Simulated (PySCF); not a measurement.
Compound: Cu(NCMe)Cl, C2H3ClCuN (singlet state).
Bonds: Cu1–N2, Cu1–Cl8, N2–C3, C3–C4. Hydrogens: H5, H6, H7 on C4.

The closed-shell ground state was solved at several levels (PySCF, density fitting, gas phase, non-relativistic). Geometry: PBE0-D3(BJ)/def2-SVP; no solvent, vibrations or thermal averaging.

```json
{"level": "PBE/pcSseg-1 (pcSseg-2 on Cu)", "basis functions": "163", "total energy (Eh)": "-2232.9976", "HOMO (eV)": "-5.27", "LUMO (eV)": "-1.83", "gap (eV)": "3.44", "dipole (D)": "10.26"}
{"level": "B3LYP/pcSseg-1 (pcSseg-2 on Cu)", "basis functions": "163", "total energy (Eh)": "-2233.6550", "HOMO (eV)": "-6.29", "LUMO (eV)": "-1.14", "gap (eV)": "5.15", "dipole (D)": "11.11"}
{"level": "B3LYP/def2-SVPD", "basis functions": "145", "total energy (Eh)": "-2233.1750", "HOMO (eV)": "-6.46", "LUMO (eV)": "-1.30", "gap (eV)": "5.16", "dipole (D)": "11.29"}
```

(1) What might PBE0/pcSseg-1 (pcSseg-2 on Cu) (163 basis functions) give for the same quantities?

(2) Over all these levels, which gives the widest orbital gap and which the narrowest?

(3) In the pcSseg-1 (pcSseg-2 on Cu) basis, how does the gap go with the fixed share of exact exchange?

(4) How far do the dipole and the HOMO energy spread over the levels?

Results:

(1) Total energy -2233.0207 Eh, HOMO -6.55 eV, LUMO -0.91 eV, gap 5.64 eV, dipole 11.35 D.

(2) PBE0/pcSseg-1 (pcSseg-2 on Cu) (global hybrid, 25 % exact exchange) has the widest, 5.64 eV, and PBE/pcSseg-1 (pcSseg-2 on Cu) (GGA) the narrowest, 3.44 eV. The two share the basis. From the narrowest to the widest the HOMO moves by -1.28 eV and the LUMO by +0.92 eV.

(3) PBE (0 %) 3.44 eV; B3LYP (20 %) 5.15 eV; PBE0 (25 %) 5.64 eV. Each rise in the share widens the gap here.

(4) The dipole runs from 10.26 to 11.35 D (mean 11.00 D) and the HOMO from -6.55 to -5.27 eV.

Wall times with 8 atoms in the input: B3LYP/pcSseg-1 Cu:pcSseg-2 NMR shielding, 15 s; PBE/pcSseg-1 Cu:pcSseg-2 NMR shielding, 24 s; PBE0/pcSseg-1 Cu:pcSseg-2 NMR shielding, 25 s; TDDFT B3LYP/def2-SVPD, 25 s. They ran on one thread of Arm Neoverse V1. Each time covers all that its run computed. The hosts were shared, so the times are rough.
